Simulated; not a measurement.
Q: Species: Am13+. Configuration: [Hg] 6p1 5f1 (not the ground configuration). Calculated with a radial shooting solver on a logarithmic mesh with Libxc functionals: scalar-relativistic Kohn-Sham, PBE, spin-polarised, spherical densities, finite nucleus; open shells are filled with parallel spins first (spin-orbit coupling, left out, can overturn this in heavy ions); Fermi nuclear charge, rms radius 5.9048 fm. Some entries of the table are withheld. Estimate them.

orbital,occ.,eigenvalue (hartree),<r^2> (bohr^2)
1s up,1,-4616.731,0.0002390
1s down,1,-4616.728,0.0002390
2s up,1,-880.8228,0.003554
2s down,1,-880.8212,0.003554
2p up,3,-725.3460,0.003231
2p down,3,-725.3436,0.003231
3s up,1,-230.9645,0.02276
3s down,1,-230.9560,0.02276
3p up,3,-188.1130,0.02470
3p down,3,-188.1041,0.02470
3d up,5,-152.6293,0.02063
3d down,5,-152.6219,0.02063
4s up,1,-66.06844,0.1042
4s down,1,-66.06148,0.1042
4p up,3,-52.06702,0.1225
4p down,3,-52.06059,0.1225
4d up,5,-38.57457,0.1329
4d down,5,-38.56744,0.1329
4f up,7,-24.52503,0.1291
4f down,7,-24.51539,0.1291
5s up,1,-21.09696,0.4311
5s down,1,-21.06778,0.4305
5p up,3,-16.62445,0.5416
5p down,3,-16.58838,0.5403
5d up,5,(1),0.7056
5d down,5,(2),0.7023
6s up,1,-8.93471,1.615
6s down,1,-8.85285,1.615
5f up,1,-7.56327,1.077
5f down,0,-7.50115,1.070
6p up,1,-7.45484,(3)
6p down,0,-7.37435,(4)

A: 
(1) 5d up eigenvalue (hartree): -12.01698
(2) 5d down eigenvalue (hartree): -11.97114
(3) 6p up <r^2> (bohr^2): 2.059
(4) 6p down <r^2> (bohr^2): 2.067

Run time: the calculation behind this took 0.34 s on one thread (processor not recorded).
